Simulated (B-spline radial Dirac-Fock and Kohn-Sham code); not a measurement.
## Magnetic form factor of the 3d shell of Ac⁶⁴⁺

System: Ac⁶⁴⁺ in the configuration [Ar] 3d7.

Input of the calculation (task.json; shells as n, l, electrons):

```json
{"items": [{
  "Z": 89,
  "q": 64,
  "cfg": [[1, 0, 2], [2, 0, 2], [2, 1, 6], [3, 0, 2], [3, 1, 6], [3, 2, 7]],
  "A": 227,
  "rrms": 5.6697,
  "do": ["scatter"],
  "s": [0.0, 0.05, 0.06, 0.07, 0.09, 0.11, 0.13, 0.16, 0.19, 0.23, 0.27, 0.33, 0.4, 0.48, 0.58, 0.7, 0.84, 1.02, 1.23, 1.48, 1.79, 2.15, 2.6],
  "pz": [0, 0.1, 0.2, 0.3, 0.4, 0.5, 0.6, 0.8, 1.0, 1.2, 1.4, 1.6, 1.8, 2.0, 2.5, 3.0, 4.0, 5.0, 7.0, 10.0, 15.0, 20.0, 30.0, 40.0, 60.0, 100.0],
  "hv_scatter": [2000, 5000, 8047.8, 30000, 100000, 200000, 500000, 1000000]
}]}
```

Run with: `python xray_run.py task.json out`

Method: configuration-average Dirac-Fock orbitals. Computed with an atomic code on a B-spline grid. ⟨j_K⟩ is the integral of the 3d radial density with the spherical Bessel function j_K(4πsr), s = sin θ/λ.

```
s (Å⁻¹)    ⟨j0⟩    ⟨j2⟩    ⟨j4⟩
      0  1.0000  0.0000  0.0000
   0.05  0.9996  0.0002  0.0000
   0.06  0.9994  0.0002  0.0000
   0.07  0.9992  0.0003  0.0000
   0.09  0.9987  0.0005  0.0000
   0.11  0.9981  0.0008  0.0000
   0.13  0.9973  0.0011  0.0000
   0.16  0.9959  0.0016  0.0000
   0.19  0.9943  0.0023  0.0000
   0.23  0.9916  0.0034  0.0000
   0.27  0.9884  0.0046  0.0000
   0.33  0.9828  0.0069  0.0000
    0.4  0.9748  0.0100  0.0000
   0.48  0.9639  0.0143  0.0001
   0.58  0.9477  0.0207  0.0002
    0.7  0.9248  0.0296  0.0004
   0.84  0.8935  0.0416  0.0008
   1.02  0.8470  0.0590  0.0016
   1.23  0.7855  0.0814  0.0032
   1.48  0.7049  0.1093  0.0062
```

Radial moments of the shell: ⟨r²⟩ = 0.02166, ⟨r⁴⟩ = 0.0007891, ⟨r⁶⟩ = 4.345e-05 in powers of bohr.
